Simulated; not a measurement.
Question: All-electron atom: Es3+ in [Rn] 5f10. All-electron calculation, scalar-relativistic Kohn-Sham, PBEsol, spin-polarised, spherical densities, finite nucleus; open shells are filled with parallel spins first (spin-orbit coupling, left out, can overturn this in heavy ions); Fermi nuclear charge, rms radius 5.85 fm (estimated from 0.836 A^(1/3) + 0.57 fm). Program: a radial shooting solver on a logarithmic mesh with Libxc functionals. Some entries of the table are withheld. Estimate them.

orbital  occ.  eigenvalue (eV)  r(max) (bohr)  <r> (bohr)
1s down     1        -138974.0       0.007068     0.01220
1s up       1        -138974.0       0.007068     0.01220
2s up       1        -26770.34        0.04298     0.05116
2s down     1        -26770.32        0.04298     0.05116
2p up       3        -21630.41        0.03757     0.04873
2p down     3        -21630.38        0.03757     0.04873
3s up       1        -6936.939         0.1223      0.1323
3s down     1        -6936.378         0.1223      0.1323
3p up       3        -5533.823         0.1270      0.1382
3p down     3        -5533.230         0.1270      0.1382
3d up       5        -4449.253         0.1042      0.1262
3d down     5        -4448.778         0.1042      0.1262
4s up       1        -1861.900         0.2713      0.2842
4s down     1        -1861.525         0.2713      0.2842
4p up       3        -1404.821         0.2936      0.3094
4p down     3        -1404.495         0.2937      0.3094
4d up       5        -991.8972         0.2961      0.3198
4d down     5        -991.5332         0.2961      0.3198
4f up       7        -571.5973         0.2535      0.3101
4f down     7        -571.0446         0.2535      0.3100
5s up       1        -449.6980         0.5532      0.5781
5s down     1        -447.9953         0.5528      0.5773
5p up       3        -303.5358         0.6189      0.6549
5p down     3        -301.3953         0.6182      0.6540
5d up       5              (1)            (2)      0.7569
5d down     5              (3)            (4)      0.7560
6s up       1         -87.9392          1.156       1.259
6s down     1         -85.8178          1.159       1.267
6p up       3         -53.0145          1.396       1.564
6p down     3         -51.5100          1.405       1.580
5f up       7         -34.9594         0.8418       1.084
5f down     3         -32.5965         0.8413       1.100

Answer: 
(1) 5d up eigenvalue (eV): -162.8895
(2) 5d up r(max) (bohr): 0.6907
(3) 5d down eigenvalue (eV): -160.4281
(4) 5d down r(max) (bohr): 0.6896

Cost: the calculation behind this needed 0.3 s of wall time on one thread (processor not recorded).
